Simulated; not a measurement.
Consider the redistribution: `[NH2][Zn][CH2]C=O` + `NB(F)F` → `[NH2][Zn][NH2]` + `O=CCB(F)F`.

Computed with an electronic-structure code on PBE0-D4/def2-TZVP structures; ΔE is electronic, products minus reactants. CCSD(T)/CBS is the MP2 limit (def2-TZVPP, def2-QZVPP) plus CCSD(T) − MP2 in def2-TZVPP, frozen cores. Functionals use def2-TZVPP. B3LYP here is the variant with VWN-RPA as its local correlation; programs differ in this. Scalar relativity is left out up to krypton. One conformer a species, not always the lowest.

```
             level  ΔE (kJ/mol)  difference from CCSD(T)/CBS
            PBE-D4         98.6                          5.0
         r2SCAN-D4        100.9                          7.3
           PBE0-D4        102.5                          8.9
          B3LYP-D4        102.1                          8.5
           ωB97X-V         94.4                          0.8
           ωB97M-V         98.2                          4.6
            B2PLYP         99.4                          5.8
               PBE         98.5                          4.9
            r2SCAN        100.9                          7.3
              PBE0        102.4                          8.8
             B3LYP        101.7                          8.1
     HF/def2-TZVPP        104.0                         10.4
    MP2/def2-TZVPP         98.1                          4.5
SCS-MP2/def2-TZVPP         95.7                          2.1
   CCSD/def2-TZVPP         96.3                          2.7
CCSD(T)/def2-TZVPP         96.2                          2.6
     HF/def2-QZVPP        101.8                          8.2
    MP2/def2-QZVPP         95.9                          2.3
SCS-MP2/def2-QZVPP         93.6                          0.0
      HF/CBS(def2)        101.5                          7.9
     MP2/CBS(def2)         95.5                          1.9
    CCSD/CBS(def2)         93.7                          0.1
       CCSD(T)/CBS         93.6                            0
```

Largest T1 diagnostic among the species: 0.016.

From PBE to PBE0 (25 % exact exchange), in def2-TZVPP and without D4, ΔE moves by +3.9 kJ/mol. In def2-TZVPP, CCSD(T) changes the Hartree–Fock value by −7.8 kJ/mol (the triples alone add −0.1 kJ/mol) and MP2 by −5.9 kJ/mol.

Wall times of runs on species here (6 to 10 atoms): PBE0-D4/def2-TZVPP single point (4 runs), 1.2 to 2.8 s each; B3LYP-D4/def2-TZVPP single point (4 runs), 1.9 to 4.3 s each; B97M-V/def2-TZVPP single point (2 runs), 4 to 4.4 s each; wB97M-V/def2-TZVPP single point (4 runs), 4.9 to 9.5 s each; PBE0-D4/def2-TZVP relaxation (4 runs), 16 to 60 s each; CCSD(T)/def2-TZVPP single point (2 runs), 20 s to 2.8 min each. They ran on 2 to 4 threads of AMD EPYC 7B13 or Arm Neoverse V1 (where recorded). Some hosts were shared, so the times are rough. The program was a development build.
